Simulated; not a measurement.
Consider the ligand exchange at a Ge–O bond: `FC(F)(F)[O][GeH2][Cl]` + `S[SiH2]Cl` → `Cl[SiH2][S][GeH2][Cl]` + `OC(F)(F)F`.

Program: an electronic-structure code. Geometries: PBE0-D4/def2-TZVP. ΔE: electronic, gas phase. CBS: MP2 limit from def2 TZ/QZ plus the TZ coupled-cluster correction, frozen cores. DFT in def2-TZVPP. B3LYP here is the variant with VWN-RPA as its local correlation; programs differ in this. For Ge outer-core shells are correlated without core-valence functions, which leaves a few kJ/mol of doubt a bond. Scalar relativity is left out up to krypton. One conformer a species, not always the lowest.

CCSD(T)/CBS gives -22.6 kJ/mol.

Q: Another level gave -21.2 kJ/mol. Which?
A. r2SCAN-D4/def2-TZVPP
B. B3LYP/def2-TZVPP
C. HF/def2-TZVPP
D. PBE-D4/def2-TZVPP

A: A. r2SCAN-D4 -21.2, PBE-D4 -28.9, B3LYP -12.4, HF/def2-TZVPP -6.0 kJ/mol.

Largest T1 diagnostic among the species: 0.011.

The D4 term adds −8.3 kJ/mol with B3LYP and −4.5 kJ/mol with PBE0; it sums over pairs of atoms, weighted by their polarisabilities, and B3LYP, whose exchange is more repulsive, gets the larger term. In def2-TZVPP, CCSD(T) changes the Hartree–Fock value by −11.7 kJ/mol (the triples alone add −2.5 kJ/mol) and MP2 changes it by −17.9 kJ/mol.

CCSD(T)/CBS has its own doubt, a few kJ/mol and more with outer-core shells, so smaller differences from it don't rank the levels.

Wall-clock times of runs on species here (6 to 9 atoms): PBE-D4/def2-TZVPP single point (4 runs), 1.4 to 14 s each on 2 threads, plus one NVIDIA H100 GPU for 2 of the runs; PBE0-D4/def2-TZVP vibrational analysis (2 runs), 44 to 60 s each on 2 threads. The processor was AMD EPYC 7R13 (where recorded). Some hosts and some GPUs were shared with other jobs. The program was a development build.
